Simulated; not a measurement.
Exchange energies: the exact (Fock) value of the Kohn-Sham orbitals and density-functional approximations, as 100 (|E| - |E exact|)/|E exact|, negative where the magnitude is too small. Species: Te4+ [Kr] 4d10 5s2; Mg [Ne] 3s2. Calculated with a radial shooting solver on a logarithmic mesh with Libxc functionals: non-relativistic Kohn-Sham, PBE, spin-polarised, spherical densities, point nucleus. Every spin shell is full or empty, so the densities are truly spherical. Functionals are evaluated on that one density, not self-consistently.

functional,Te4+,Mg
exact (hartree),-167.601,-15.9554
LDA,-4.80,-8.53
PBE,-0.42,-0.37
revPBE,-0.28,+0.13
PW91,-0.01,+0.04
WC,-0.85,-1.60
AM05,-4.47,-7.33
B86b,-0.01,+0.30
EV93,-0.29,+1.93
APBE,+0.30,+0.86
revTPSS,-0.92,-0.16
SCAN,+0.16,+0.35
MS2,-0.59,+0.36
TASK,-2.21,-2.91

Time and hardware: of two timed runs behind this, the shorter took 0.12 s of wall time and the longer 0.19 s, on one thread (processor not recorded).
